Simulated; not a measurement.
Polarisabilities and homonuclear dispersion coefficients (atomic units). All-electron calculation, scalar-relativistic Kohn-Sham, PBE, spin-polarised, spherical densities, finite nucleus; open shells are filled with parallel spins first (spin-orbit coupling, left out, can overturn this in heavy ions); Fermi nuclear charge, rms radius of each element as measured or else 0.836 A^(1/3) + 0.57 fm. Program: a radial shooting solver on a logarithmic mesh with Libxc functionals. Response by self-consistent Sternheimer equations with the Hartree and adiabatic LDA kernel, the relativistic mass of each level held fixed and spin-orbit coupling left out. For heavy and open-shell atoms this level of theory can miss by tens of per cent. "Uncoupled" leaves out the induced potential. Quadrupole and octupole values are given only where no p, d or f shell is open.

species      configuration  alpha1 (bohr^3)  alpha1, uncoupled  alpha2 (bohr^5)  alpha3 (bohr^7)     C6      C8  recommended alpha1
Fr                [Rn] 7s1            327.1              386.2            11450           412800   5434  971000       317.8 +/- 2.4
Np        [Rn] 5f4 6d1 7s2            146.9              289.7                -                -      -       -          151 +/- 20
Es+          [Rn] 5f11 7s1            50.12              81.97                -                -  440.2       -                   -
Ir       [Xe] 4f14 5d7 6s2            47.12              95.78                -                -  512.0       -            54 +/- 7
O             [He] 2s2 2p4            6.102              7.237                -                -  18.36       -         5.3 +/- 0.2
Te3+     [Kr] 4d10 5s2 5p1            10.34              18.20                -                -  54.86       -                   -
Se       [Ar] 3d10 4s2 4p4            27.93              41.29                -                -  232.6       -          28.9 +/- 1
Ba                [Xe] 6s2            252.7              477.1             8913           235000   4815  762300          272 +/- 10

Recommended values: Schwerdtfeger and Nagle, table of static dipole polarisabilities (2023 update), measured or computed.

Run times: 8 timed runs behind this needed 0.25 to 2.2 s of wall time each (median 1.5 s), on one thread (processor not recorded).
